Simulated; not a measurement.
Relaxations of different proposals for one formula. Ammonium, drawn as [NH4+]. Multiplicity 1 throughout.

Atoms are numbered as in this geometry, which each start damages in one way:

```xyz
5

N      0.0000    -0.0001     0.0000
H     -0.6880    -0.2963    -0.7064
H      0.0771     1.0265     0.0003
H     -0.3069    -0.3191     0.9303
H      0.9177    -0.4110    -0.2241
```
Charge +1, spin multiplicity 1.

Calculation: frozen-core MP2/def2-TZVP, restricted.

```csv
,start,first stationary point,final structure,point group,ΔE (kcal/mol)
A,all coordinates scaled by 0.88,minimum,same bonds,Td,0.0
B,"every atom displaced at random, sigma 0.40 A",minimum,same bonds,Td,0.0
C,bond N1-H3 stretched by 0.5 A,minimum,same bonds,Td,0.0
D,all coordinates scaled by 1.25,minimum,same bonds,Td,0.0
E,bond N1-H2 stretched by 0.9 A,minimum,same bonds,Td,0.0
F,"every atom displaced at random, sigma 0.10 A",minimum,same bonds,Td,0.0
G,"every atom displaced at random, sigma 0.30 A",minimum,same bonds,Td,0.0
H,"every atom displaced at random, sigma 0.20 A",minimum,same bonds,Td,0.0
```

ΔE is the electronic energy of the final structure above the lowest one found. Bonds are judged by distance (1.2 times the sum of covalent radii, 1.32 for bridging hydrogen, 1.5 where pieces are held stiffly; atoms across a flat four-ring of two O, N, S or halogen bridges, and doubly bridged s-block atoms, are not joined). A few starts can't show that the lowest structure is among them.
